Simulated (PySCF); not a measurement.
Species: C₃H₆OSi.
Structure used (PBE0-D3(BJ)/def2-SVP), in Å, numbered top down from 1:
```xyz
11
C3H6OSi angstrom
C      1.397   -0.211   -0.406
C     -0.070   -0.391   -0.274
C     -0.855   -1.477   -0.459
O     -2.182   -1.198   -0.218
Si    -1.678    0.426    0.140
H      1.649    0.576   -1.136
H      1.860    0.083    0.550
H      1.886   -1.141   -0.739
H     -0.611   -2.505   -0.760
H     -2.280    1.417   -0.796
H     -1.993    0.813    1.544
```

The closed-shell ground state was solved at several levels (PySCF, density fitting, gas phase, non-relativistic).

```tsv
level	basis functions	total energy (Eh)	HOMO (eV)	LUMO (eV)	gap (eV)	dipole (D)
PBE0/pcSseg-2	271	-482.3721	-6.57	-0.44	6.13	1.66
OPBE/pcSseg-2	271	-482.5879	-5.36	-1.12	4.24	1.49
mPW1PW91/pcSseg-2	271	-482.6818	-6.59	-0.45	6.14	1.66
B3LYP/pcSseg-2	271	-482.7472	-6.34	-0.66	5.68	1.68
PBE0/def2-SVP	104	-482.0438	-6.46	0.06	6.52	1.60
KT2/pcSseg-2	271	-488.4267	-5.42	-1.36	4.06	1.57
wB97X-D/pcSseg-2	271	-482.6493	-8.39	1.31	9.70	1.69
PBE0/aug-cc-pVDZ	173	-482.2970	-6.53	-0.52	6.01	1.65
B3LYP/def2-TZVP	197	-482.7374	-6.32	-0.55	5.77	1.59
PBE0/cc-pVTZ	238	-482.3599	-6.50	-0.21	6.29	1.54
B3LYP/cc-pVTZ	238	-482.7312	-6.27	-0.43	5.84	1.55
PBE0/pcSseg-0	61	-481.4677	-6.57	-0.13	6.44	2.06
```

(1) Estimate the row for PBE0/6-31G*, a basis of 86 functions; the other rows only guide the guess.

(2) Over all these levels, which gives the widest orbital gap and which the narrowest?

(3) How much does the basis alone move the frontier levels among the 6 PBE0 rows (the withheld one included)?

(4) In the pcSseg-2 basis, how does the gap go with the fixed share of exact exchange?

(5) How far do the dipole and the HOMO energy spread over the levels?

Results:

(1) Total energy -482.2543 Eh, HOMO -6.27 eV, LUMO 0.02 eV, gap 6.29 eV, dipole 1.61 D.

(2) wB97X-D/pcSseg-2 (range-separated hybrid) has the widest, 9.70 eV, and KT2/pcSseg-2 (GGA) the narrowest, 4.06 eV. The two share the basis. From the narrowest to the widest the HOMO moves by -2.97 eV and the LUMO by +2.67 eV.

(3) The HOMO by 0.30 eV and the LUMO by 0.58 eV. By rising basis size (HOMO, LUMO in eV): pcSseg-0 -6.57, -0.13; 6-31G* -6.27, 0.02; def2-SVP -6.46, 0.06; aug-cc-pVDZ -6.53, -0.52; cc-pVTZ -6.50, -0.21; pcSseg-2 -6.57, -0.44.

(4) KT2 (0 %) 4.06 eV; OPBE (0 %) 4.24 eV; B3LYP (20 %) 5.68 eV; PBE0 (25 %) 6.13 eV; mPW1PW91 (25 %) 6.14 eV. Each rise in the share widens the gap here.

(5) The dipole runs from 1.49 to 2.06 D (mean 1.64 D) and the HOMO from -8.39 to -5.36 eV.

The pairwise dispersion term of wB97X-D wasn't added to the energies; at a given geometry it leaves orbitals and properties as they are.

Time and hardware: 13 timed runs behind this (inputs of 11 atoms) took 4.5 to 44 s of wall time each (median 32 s), on one thread of Arm Neoverse V1. Among them: PBE0/pcSseg-0 NMR shielding, 4.5 s; PBE0/def2-SVP NMR shielding, 7.6 s; PBE0/cc-pVTZ NMR shielding, 27 s; mPW1PW91/pcSseg-2 NMR shielding, 32 s; wB97X-D/pcSseg-2 NMR shielding, 42 s; KT2/pcSseg-2 NMR shielding, 44 s. Each time covers all that its run computed. The hosts were shared with other jobs.
